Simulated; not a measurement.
Ionisation of the actinium ion Ac2+, [Rn] 7s1, to [Rn] as the strength of local exchange is varied. Calculated with a radial shooting solver on a logarithmic mesh with Libxc functionals: scalar-relativistic Kohn-Sham, Slater X-alpha exchange (alpha = 2/3 is LDA exchange), no correlation, spin-polarised, spherical densities, finite nucleus; open shells are filled with parallel spins first (spin-orbit coupling, left out, can overturn this in heavy ions); Fermi nuclear charge, rms radius 5.6697 fm.

| alpha | E(Ac2+) (hartree) | exchange (hartree) | IE (eV) | -e of the level emptied (eV) | <r> of it (bohr) |
|---|---|---|---|---|---|
| 0.621 | -25639.4237 | -392.5891 | 16.834 | 14.187 (7s) | 3.766 |
| 0.667 | -25668.7351 | -422.1431 | 17.157 | 14.527 (7s) | 3.730 |
| 0.668 | -25669.3726 | -422.7863 | 17.164 | 14.535 (7s) | 3.730 |
| 0.873 | -25800.4032 | -555.2931 | 18.640 | 16.098 (7s) | 3.578 |
| 0.889 | -25810.6575 | -565.6896 | 18.757 | 16.223 (7s) | 3.567 |
| 0.997 | -25879.9782 | -636.0719 | 19.560 | 17.080 (7s) | 3.494 |

NIST Atomic Spectra Database: 17.44 eV (semi-empirical). The Delta-SCF value meets it near alpha = 0.71.

Time and hardware: 12 timed runs behind this took 0.35 to 0.39 s of wall time each (median 0.38 s), on one thread (processor not recorded).
